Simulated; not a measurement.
A series at Ge: from `[CH3][Ge]([CH3])([CH3])[CH3]`, ligands are replaced one by one, each step taking up H₂ and setting free CH₄; n counts the steps. PBE0-D4/def2-TZVP geometries.

```json
{"n": "0", "molecule": "`[CH3][Ge]([CH3])([CH3])[CH3]`", "HOMO energy, ωB97M-V/def2-TZVPP (eV)": "-10.29"}
{"n": "1", "molecule": "`[CH3][GeH]([CH3])[CH3]`", "HOMO energy, ωB97M-V/def2-TZVPP (eV)": "-10.49"}
{"n": "2", "molecule": "`[CH3][GeH2][CH3]`", "HOMO energy, ωB97M-V/def2-TZVPP (eV)": "-10.74"}
{"n": "3", "molecule": "`[CH3][GeH3]`", "HOMO energy, ωB97M-V/def2-TZVPP (eV)": "-11.15"}
{"n": "4", "molecule": "GeH₄", "HOMO energy, ωB97M-V/def2-TZVPP (eV)": "?"}
```

Problem. By hand: fit a straight line y = ȳ + b (n − n̄) to the 4 given rows and predict n = 4.

Solution. n̄ = 1.500, ȳ = -10.668; Σ(n − n̄)(y − ȳ) = -1.415, Σ(n − n̄)² = 5.000, so b = -0.283 eV a step. Prediction: -10.668 + (-0.283) × (2.500) = -11.38 eV.

Problem. By hand: compare with the computed value, -11.91 eV, and give the steps along the whole series.

Solution. The line misses by -0.53 eV (computed minus predicted). Steps: -0.20, -0.25, -0.41, -0.76 eV.

The steps grow at each stage, from -0.20 to -0.76 eV, so the series is curved and an end member is harder to predict than an inner one. The highest orbital can change its character along such a series. The miss is 32.7 % of the series' range.

Wall times of runs on species here (5 to 17 atoms): PBE0-D4/def2-TZVPP single point (5 runs), 0.7 to 5.5 s each on 2 to 4 threads, plus one NVIDIA H100 GPU for one of the runs; PBE0-D4/def2-TZVP vibrational analysis (4 runs), 17 s to 4.2 min each on 2 to 4 threads. They ran on AMD EPYC 7R13 or Intel Xeon Platinum 8488C (where recorded). Some hosts and some GPUs were shared, so the times are rough. The program was a development build.
